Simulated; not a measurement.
`C[SiH2][AlH][OH]` + `[AlH3]` → `C[SiH2][AlH][AlH2]` + H₂O  (formal exchange of groups at the Al–O bond)

Gas-phase electronic energies from the program, PBE0-D4/def2-TZVP geometries. CCSD(T)/CBS is the MP2 limit (def2-TZVPP, def2-QZVPP) plus CCSD(T) − MP2 in def2-TZVPP, frozen cores. This one scheme is used for every species. Functionals use def2-TZVPP. Each species was taken in one conformer, which may not be the lowest.

CCSD(T)/CBS gives +133.0 kJ/mol.

(1) Another level gave +135.0 kJ/mol. Which?
A. CCSD/def2-TZVPP
B. BLYP/def2-TZVPP
C. PBE0/def2-TZVPP
D. ωB97M-V/def2-TZVPP

Largest T1 diagnostic among the species: 0.012.

## Answers

(1) A. CCSD/def2-TZVPP 135.0, ωB97M-V 146.8, PBE0 118.9, BLYP 141.4 kJ/mol.

From BLYP to BHLYP (50 % exact exchange), in def2-TZVPP and without D4, ΔE moves by +5.4 kJ/mol. At CCSD(T), def2-SVP lies +9.7 kJ/mol from the extrapolated value and def2-TZVPP +0.5 kJ/mol. Leaving LDA and LC-ωPBE aside and taking each functional with its dispersion term where it has one, the values, not all of them listed here, spread over 33.3 kJ/mol, from PBE-D4 to CAM-B3LYP-D4. LDA lies +4.0 kJ/mol from PBE without D4.

CCSD(T)/CBS has its own doubt, a few kJ/mol and more with outer-core shells, so smaller differences from it don't rank the levels.

Wall times of runs on species here (3 to 12 atoms): CCSD(T)/def2-SVP single point (4 runs), 0.15 to 3.5 s each; PBE0-D4/def2-TZVP vibrational analysis (4 runs), 0.8 s to 2.4 min each. They ran on 2 to 4 threads of Intel Xeon Platinum 8488C or Intel Xeon Platinum 8581C (where recorded). Some hosts were shared, so the times are rough. The program was a development build.
